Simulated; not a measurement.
Charge is removed step by step from the 5f5/2 level of the protactinium ion Pa3+, starting from [Rn] 5f(5/2: 2, 7/2: 0). Calculated with a radial shooting solver on a logarithmic mesh with Libxc functionals: Dirac Kohn-Sham, PBEsol, spin-unpolarised, spherical densities, point nucleus.

removed (e)	E - E(0) (eV)	eigenvalue (eV)	E minus straight line (eV)
0	0.000	-24.426	0.000
0.1	2.508	-25.734	-0.611
0.2	5.147	-27.059	-1.091
0.3	7.920	-28.400	-1.437
0.4	10.828	-29.756	-1.649
0.5	13.872	-31.128	-1.724
0.6	17.054	-32.515	-1.661
0.7	20.376	-33.917	-1.458
0.8	23.838	-35.333	-1.115
0.9	27.443	-36.764	-0.629
1	31.191	-38.207	0.000

Removing the whole electron costs 31.191 eV by Delta-SCF, against 24.426 eV from minus the eigenvalue at the starting occupation. Slater's transition state (half an electron removed) gives 31.128 eV. Integrating minus the eigenvalue over the occupation (Janak's theorem) gives 31.191 eV. The mean slope of the eigenvalue, de/dn, is 13.8 eV per electron. Ionisation energy of Pa3+ in the NIST Atomic Spectra Database: 30.9 eV (semi-empirical).

Beside tabulated values, note that spin-unpolarised runs miss the spin-polarisation part of the exchange energy of open shells.

Cost: 11 timed runs behind this took 0.27 to 0.28 s of wall time each (median 0.28 s), on one thread (processor not recorded).
